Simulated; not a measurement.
Gas-phase electronic energies from the program, PBE0-D4/def2-TZVP geometries. CCSD(T)/CBS is the MP2 limit (def2-TZVPP, def2-QZVPP) plus CCSD(T) − MP2 in def2-TZVPP, frozen cores. DFT in def2-TZVPP. B3LYP here is the variant with VWN-RPA as its local correlation; programs differ in this. One conformer a species, not always the lowest.

Consider the isomerisation: `CO[SiH]1C=N1` → `C1=NCO[SiH2]1`.

```json
{"level": "PBE-D4", "ΔE (kcal/mol)": "-22.5", "difference from CCSD(T)/CBS": "-0.8"}
{"level": "r2SCAN-D4", "ΔE (kcal/mol)": "-21.9", "difference from CCSD(T)/CBS": "-0.2"}
{"level": "PBE0-D4", "ΔE (kcal/mol)": "-23.3", "difference from CCSD(T)/CBS": "-1.6"}
{"level": "B3LYP-D4", "ΔE (kcal/mol)": "-22.0", "difference from CCSD(T)/CBS": "-0.3"}
{"level": "ωB97X-V", "ΔE (kcal/mol)": "-22.6", "difference from CCSD(T)/CBS": "-0.9"}
{"level": "ωB97M-V", "ΔE (kcal/mol)": "-21.0", "difference from CCSD(T)/CBS": "0.7"}
{"level": "B2PLYP", "ΔE (kcal/mol)": "-21.0", "difference from CCSD(T)/CBS": "0.7"}
{"level": "PBE", "ΔE (kcal/mol)": "-21.9", "difference from CCSD(T)/CBS": "-0.2"}
{"level": "r2SCAN", "ΔE (kcal/mol)": "-21.8", "difference from CCSD(T)/CBS": "-0.1"}
{"level": "PBE0", "ΔE (kcal/mol)": "-22.8", "difference from CCSD(T)/CBS": "-1.1"}
{"level": "B3LYP", "ΔE (kcal/mol)": "-20.9", "difference from CCSD(T)/CBS": "0.8"}
{"level": "HF/def2-TZVPP", "ΔE (kcal/mol)": "-22.3", "difference from CCSD(T)/CBS": "-0.6"}
{"level": "MP2/def2-TZVPP", "ΔE (kcal/mol)": "-21.2", "difference from CCSD(T)/CBS": "0.5"}
{"level": "SCS-MP2/def2-TZVPP", "ΔE (kcal/mol)": "-21.3", "difference from CCSD(T)/CBS": "0.4"}
{"level": "CCSD/def2-TZVPP", "ΔE (kcal/mol)": "-22.2", "difference from CCSD(T)/CBS": "-0.5"}
{"level": "CCSD(T)/def2-TZVPP", "ΔE (kcal/mol)": "-22.2", "difference from CCSD(T)/CBS": "-0.5"}
{"level": "HF/def2-QZVPP", "ΔE (kcal/mol)": "-21.9", "difference from CCSD(T)/CBS": "-0.2"}
{"level": "MP2/def2-QZVPP", "ΔE (kcal/mol)": "-20.8", "difference from CCSD(T)/CBS": "0.9"}
{"level": "SCS-MP2/def2-QZVPP", "ΔE (kcal/mol)": "-20.9", "difference from CCSD(T)/CBS": "0.8"}
{"level": "HF/CBS(def2)", "ΔE (kcal/mol)": "-21.9", "difference from CCSD(T)/CBS": "-0.2"}
{"level": "MP2/CBS(def2)", "ΔE (kcal/mol)": "-20.7", "difference from CCSD(T)/CBS": "1.0"}
{"level": "CCSD/CBS(def2)", "ΔE (kcal/mol)": "-21.7", "difference from CCSD(T)/CBS": "0.0"}
{"level": "CCSD(T)/CBS", "ΔE (kcal/mol)": "-21.7", "difference from CCSD(T)/CBS": "0"}
```

Largest T1 diagnostic among the species: 0.014.

The D4 term adds −1.1 kcal/mol with B3LYP and −0.5 kcal/mol with PBE0; it sums over pairs of atoms, weighted by their polarisabilities, and B3LYP, whose exchange is more repulsive, gets the larger term. From PBE to PBE0 (25 % exact exchange), in def2-TZVPP and without D4, ΔE moves by −0.9 kcal/mol.

CCSD(T)/CBS has its own doubt, a few kJ/mol and more with outer-core shells, so smaller differences from it don't rank the levels.

Wall-clock times of runs on species here (10 atoms): PBE-D4/def2-TZVPP single point (2 runs), 1.8 to 2.1 s each; B3LYP-D4/def2-TZVPP single point (2 runs), 2.9 to 3.9 s each; r2SCAN-D4/def2-TZVPP single point (2 runs), 3.4 to 4.4 s each; wB97M-V/def2-TZVPP single point (2 runs), 7.5 to 10 s each; MP2/def2-QZVPP single point (2 runs), 16 to 19 s each; CCSD(T)/def2-TZVPP single point (2 runs), 73 s to 1.9 min each. They ran on 4 threads of Arm Neoverse V1 or Arm Neoverse V2. The hosts were shared, and the program was a development build.
